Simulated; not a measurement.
Ag, charge +1, singlet (core potentials on Ag); HF/def2-SVP run with an electronic-structure code.

This input is right and runs as meant.

The program was given this input:
Input:
```yaml
crystal:
  periodic: [false, false, false]
  atoms:
    - {symbol: Ag, position_ang: [0.00000000, 0.00000000, 0.00000000]}
basis:
  gaussian:
    orbitals: def2-SVP
hamiltonian:
  xc: hf
total_charge: 1
```

It converges to -145.85043 Eh.

Edit:
Input:
```diff
   gaussian:
-    orbitals: def2-SVP
+    orbitals_basis: def2-SVP
 hamiltonian:
```

Question: What happens when this is run?

Answer: A key is misspelt. The program stops before any SCF cycle: `Error: YAML parse error: error: line 7 column 5: unknown field 'orbitals_basis', expected one of orbitals, fitting, final_grid, nuclear_model, ghost_atoms, point_charges, symmetry_tolerance_ang, pivot_positions_ang, initial_orbitals, maximum_overlap, occupatio`.

Edit:
```diff
 crystal:
-  periodic: [false, false, false]
   atoms:
```

Question: What does the program do after this edit?

Answer: periodic was left out. The program stops before any SCF cycle: `Error: YAML parse error: error: line 2 column 3: crystal: missing field 'lattice' (a structure is typed as 'lattice' and 'atoms', a molecule's as 'atoms' in Å alone, or read from a run's directory, 'checkpoint')`.

Edit:
```diff
   xc: hf
-total_charge: 1
+total_charge: 2
```

Question: What does the program do after this edit?

Answer: The charge was typed as 2. The run ends without an error, but with the wrong result: -145.11773 Eh against -145.85043 Eh for the correct input (459.8 kcal/mol). Signs: <S^2> 0.75 in place of 0.00.

Edit:
Input:
```diff
   gaussian:
-    orbitals: def2-SVP
+  orbitals: def2-SVP
 hamiltonian:
```

Question: Predict the outcome of the edited job.

Answer: The block under gaussian lost its indent. The program stops before any SCF cycle: `Error: YAML parse error: error: line 6 column 11: 'gaussian:' is empty; name the basis at 'orbitals', or remove the key`.
